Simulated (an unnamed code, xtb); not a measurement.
## Relative energy of two isomers of C2H7ISi

Structure a is `C[SiH](C)I`, a singlet and structure b is `CC[SiH2]I`, a singlet. Both are isolated molecules in the gas phase, relaxed with PBE-D3(BJ)/def2-SVP, each in the lowest conformer that the search found.

Energies in hartree; the thermal terms are from PBE-D3(BJ)/def2-SVP harmonic frequencies (ideal gas, rigid rotor, one conformer each, 298.15 K, 1 atm) and include the zero-point energy:

|  | a | b |
| --- | --- | --- |
| E, CCSD(T)/def2-SVP | −665.891772 | −665.874974 |
| E, MP2/def2-SVP | −665.823508 | −665.805149 |
| E, MP2/def2-TZVPP | −666.494838 | −666.471981 |
| zero-point energy | 0.080813 | 0.080887 |
| H(298 K) − E | 0.088903 | 0.088443 |
| G(298 K) − E | 0.048352 | 0.048563 |

Correct the CCSD(T) difference for the basis set by the MP2 change, then work out ΔE, ΔE₀, ΔH and ΔG for a → b in kcal/mol (1 Eh = 627.51 kcal/mol) and the equilibrium ratio [b]/[a].

1. Differences b − a: CCSD(T) +0.016798, MP2 in the small set +0.018359, MP2 in the large set +0.022857 Eh.
2. ΔE = +0.016798 + (+0.022857 − (+0.018359)) = +0.021296 Eh = +13.36 kcal/mol.
3. ΔE₀ = ΔE + ΔZPE = +0.021296 + (+0.000074) Eh = +13.41 kcal/mol.
4. ΔH = ΔE + (−0.000460) Eh = +13.07 kcal/mol.
5. ΔG = ΔE + (+0.000211) Eh = +13.50 kcal/mol, so ΔS = (ΔH − ΔG)/T = −5.9 J/(mol K).
6. kT = 0.9442 mEh, so K = [b]/[a] = exp(−ΔG/kT) = exp(−22.78) ≈ 1.3 × 10^−10.

Structure a is favoured at this temperature. An error of 1 kcal/mol in ΔG would change K by a factor of 5.4. GFN2-xTB gave ΔE the other sign. Mirror images and further conformers aren't counted.

As drawn, b has 1 C–C, 1 Si–H in place of 1 C–Si, 1 C–H.

Other levels gave ΔE = −4.0 (GFN2-xTB); +12.2 (HF/STO-3G, GFN2-xTB geometries); +13.1 (r2SCAN-D4/def2-SVP, GFN2-xTB geometries); +11.8 (PBE-D3(BJ)/def2-SVP); +11.6 (HF/def2-SVP); +11.5 (MP2/def2-SVP); +10.5 (CCSD(T)/def2-SVP) kcal/mol. The correlated steps freeze 11 core orbitals; the filled d shell of I is correlated, in a basis made for valence electrons. Atoms past krypton carry core potentials in the def2 sets, without spin–orbit terms. Programs: unnamed code, xtb 6.7.1.

Wall time of the runs with 11 atoms in the input: unnamed code (12 runs), 0.44 to 86 s each. They ran on 2 threads of Arm Neoverse V1. The hosts were shared, and the unnamed code was a development build.
